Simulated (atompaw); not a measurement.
## Building the PAW (atompaw) potential for nitrogen (N) (PBE, scalar-relativistic).

```
Element                 : nitrogen
Generator               : atompaw 4.2.0.5
Type                    : PAW
Functional              : PBE
Relativity              : scalar-relativistic
Frozen core             : [He]
Valence charge          : 5
Reference configuration : 2s1.75 2p3.25
Partial waves           : 2s (bound): rc 2.10 bohr; 2s channel at -0.05 Ry: rc 2.10 bohr; 2p (bound): rc 2.10 bohr; 2p channel at 2.2 Ry: rc 2.10 bohr; 3d channel at -0.2 Ry: rc 2.10 bohr; 3d channel at 0.5 Ry: rc 1.70 bohr
Local potential         : troulliermartins scheme with l = 3 at 0 Ry, radius 1.60 bohr
Core correction         : smooth core density matched at 1.85 bohr
Augmentation charge     : gaussian compensation charge, radius 2.00 bohr; PAW radius 2.10 bohr; waves and projectors: custom rrkj gramschmidtortho
```

All-electron outer shells of the reference configuration (PBE, scalar-relativistic, ld1.x):

```json
{"shell": "1s", "level (eV)": "-384.93", "outermost node (bohr)": "–", "outermost maximum (bohr)": "0.15"}
{"shell": "2s", "level (eV)": "-18.70", "outermost node (bohr)": "0.32", "outermost maximum (bohr)": "1.02"}
{"shell": "2p", "level (eV)": "-7.20", "outermost node (bohr)": "–", "outermost maximum (bohr)": "0.98"}
```

Task: Does this generation succeed?

Result: No. atompaw 4.2.0.5 stopped with "atompaw: The overlap operator has at least one negative eigenvalue!": the overlap operator built from these waves and projectors is not positive definite.

The atompaw run behind this lasted 0.94 s of wall time on one thread (processor not recorded).
